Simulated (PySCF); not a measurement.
I$_{2}$Pb, charge +2, closed-shell singlet (not shown to be the ground state: the HOMO–LUMO gap is only 0.24 eV, an earlier SCF cycle lay slightly lower in energy, and no triplet or open-shell singlet was tried), at a GFN2-xTB geometry of the parent state (such geometries of metal compounds can be far from the true shape) (a state made from the parent by changing its charge) (core potentials on I, Pb).

Input for PySCF:
```python
from pyscf import gto, scf, dft

mol = gto.M(
    atom='''
Pb   -0.008529   -0.007214    0.962796
I     1.060678   -1.863893   -0.749473
I    -1.047483    1.875053   -0.740135
''',
    basis='def2-svp',
    ecp={'I': 'def2-svp', 'Pb': 'def2-svp'},
    charge=2,
    spin=0,
    verbose=4,
)

mf = dft.RKS(mol)
mf.xc = 'b3lyp'
mf.kernel()
```

Give the HOMO energy at the level B3LYP/def2-SVP (PySCF).

-17.59 eV

Predict the number of basis functions from B3LYP/def2-SVP.

78

Give the total energy at the level B3LYP/def2-SVP.

-787.7549 Eh

What is the computed Mulliken (on the basis functions themselves) charges in atom order (B3LYP/def2-SVP)?

Pb1 0.85, I2 0.57, I3 0.57
